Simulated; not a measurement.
Results of a calculation; reference values are marked as such.
The barium ion Ba2+, configuration [Xe].

Level of theory: scalar-relativistic Kohn-Sham, Wu-Cohen GGA, spin-polarised, spherical densities, finite nucleus; Fermi nuclear charge, rms radius 4.8378 fm (a radial shooting solver on a logarithmic mesh with Libxc functionals).

Energy parts (hartree):
total: -8133.8336
kinetic: 8585.7751
electron-nucleus: -19657.0957
Hartree: 3133.8296
exchange-correlation: -196.3427

Orbitals (lengths in bohr, moments of r in powers of bohr):
| orbital | occ. | eigenvalue (hartree) | <r^2> |
|---|---|---|---|
| 1s | 2 | -1369.454 | 0.0008887 |
| 2s | 2 | -216.8472 | 0.01421 |
| 2p | 6 | -194.5430 | 0.01129 |
| 3s | 2 | -46.13108 | 0.09747 |
| 3p | 6 | -38.97806 | 0.09750 |
| 3d | 10 | -28.57321 | 0.08391 |
| 4s | 2 | -9.41490 | 0.5125 |
| 4p | 6 | -7.10650 | 0.5823 |
| 4d | 10 | -3.75322 | 0.7444 |
| 5s | 2 | -1.69199 | 2.985 |
| 5p | 6 | -1.13687 | 4.043 |

The highest occupied level is 5p at -30.936 eV. The electron density at the nucleus is 3.341e+05 e/bohr^3 (large components only). Summed over all electrons, <r^2> = 43.91 bohr^2, which gives a Langevin (diamagnetic) susceptibility term of -34.8 x 10^-6 cm^3/mol.

Run time: the calculation behind this took 0.24 s of wall time on one thread (processor not recorded).
